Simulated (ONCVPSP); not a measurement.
## neptunium (Np): ONCV pseudisation with PBEsol, scalar-relativistic reference atom.

```json
{"Element": "Np (Z = 93)", "Generator": "ONCVPSP 4.0.1", "Type": "optimised norm-conserving Vanderbilt (ONCV)", "Functional": "PBEsol", "Relativity": "scalar-relativistic", "Frozen core": "[Xe] 4f14 5d10", "Valence charge": "15", "Reference configuration": "5f4 6s2 6p6 6d1 7s1.5 (charge +0.5)", "Partial waves": "6s+7s: rc 1.80 bohr, ncon 4, nbas 7, qcut 5.1 1/bohr, 2 projectors; 6p: rc 0.70 bohr, ncon 4, nbas 7, qcut 10.7 1/bohr, 2 projectors, debl 1.2 Ha; 6d: rc 3.90 bohr, ncon 4, nbas 9, qcut 3.6 1/bohr, 2 projectors, debl 2.5 Ha; 5f: rc 1.20 bohr, ncon 4, nbas 9, qcut 9.8 1/bohr, 2 projectors, debl 2 Ha", "Local potential": "polynomial inside 0.45 bohr (lpopt 5, dvloc0 1 Ha)", "Core correction": "Teter function, fcfact 2, rcfact 1.15"}
```

All-electron outer shells of the reference configuration (PBEsol, scalar-relativistic, ld1.x):

```tsv
shell	level (eV)	outermost node (bohr)	outermost maximum (bohr)
5d	-107.56	0.42	0.78
6s	-52.98	0.76	1.32
6p	-26.98	0.87	1.58
5f	-7.24	0.43	1.02
7s	-6.84	1.71	3.34
6d	-5.00	1.05	2.32
7p	-3.14	2.16	4.56
```

Q: Is a potential produced?

A: No. ONCVPSP 4.0.1 stopped with "ERROR pspot: first pseudo wave function has node, program will stop": the optimised pseudo-wave of the first projector has a node, so the radial equation cannot be inverted for a potential. The 6p radius of 0.70 bohr lies inside the outermost node of the all-electron wave at 0.87 bohr. It happened in the s channel.

Cost: the ONCVPSP run behind this lasted 0.25 s of wall time on one thread (processor not recorded).
